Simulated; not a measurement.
The copper ion Cu4+, 25 electrons, occupied as [Ar] 3d7 (the NIST ground configuration). Method: scalar-relativistic Kohn-Sham, SCAN, spin-polarised, spherical densities, finite nucleus; open shells are filled with parallel spins first; meta-GGA in the generalised Kohn-Sham scheme; Fermi nuclear charge, rms radius 3.8823 fm; computed with a radial shooting solver on a logarithmic mesh with Libxc functionals.

Normalised radial functions P(r) = r R(r), r in bohr:

r	2p down	3d down
0.001731	0.0026	0.0000
0.001952	0.0032	0.0000
0.0022	0.0040	0.0000
0.002461	0.0050	0.0000
0.002775	0.0062	0.0000
0.003129	0.0078	0.0000
0.003528	0.0097	0.0000
0.003977	0.0121	0.0000
0.004449	0.0150	0.0000
0.005016	0.0187	0.0000
0.005656	0.0233	0.0001
0.006377	0.0291	0.0001
0.00719	0.0363	0.0001
0.008042	0.0446	0.0001
0.009067	0.0556	0.0002
0.01022	0.0691	0.0003
0.01153	0.0857	0.0004
0.01289	0.1046	0.0006
0.01454	0.1293	0.0008
0.01639	0.1594	0.0011
0.01848	0.1959	0.0016
0.02083	0.2399	0.0022
0.0233	0.2888	0.0030
0.02628	0.3509	0.0041
0.02963	0.4241	0.0057
0.0334	0.5098	0.0079
0.03766	0.6089	0.0109
0.04212	0.7141	0.0147
0.0475	0.8406	0.0200
0.05355	0.9806	0.0271
0.06038	1.1334	0.0366
0.06808	1.2959	0.0491
0.07614	1.4519	0.0640
0.08585	1.6186	0.0845
0.0968	1.7776	0.1105
0.1091	1.9200	0.1433
0.1231	2.0358	0.1839
0.1376	2.1106	0.2293
0.1552	2.1456	0.2871
0.175	2.1263	0.3547
0.1973	2.0486	0.4318
0.2224	1.9127	0.5174
0.2488	1.7388	0.6029
0.2805	1.5126	0.6994
0.3163	1.2616	0.7953
0.3566	1.0037	0.8864
0.4021	0.7583	0.9672
0.4497	0.5558	1.0281
0.5071	0.3736	1.0724
0.5717	0.2361	1.0911
0.6446	0.1385	1.0815
0.721	0.0780	1.0468
0.8129	0.0385	0.9841
0.9166	0.0172	0.8991
1.033	0.0069	0.7972
1.165	0.0024	0.6867
1.303	0.0008	0.5776
1.469	0.0002	0.4625
1.657	0.0000	0.3551
1.868	0.0000	0.2596
2.106	0.0000	0.1794
2.356	0.0000	0.1199
2.656	0.0000	0.0726
2.995	0.0000	0.0404

2p down: eigenvalue -995.68 eV, 0 radial nodes, <r> = 0.206 bohr, 90 % of the charge inside 0.337 bohr. 3d down: eigenvalue -68.182 eV, 0 radial nodes, <r> = 0.815 bohr, 90 % of the charge inside 1.36 bohr.

The calculation behind this took 0.15 s on one thread (processor not recorded).
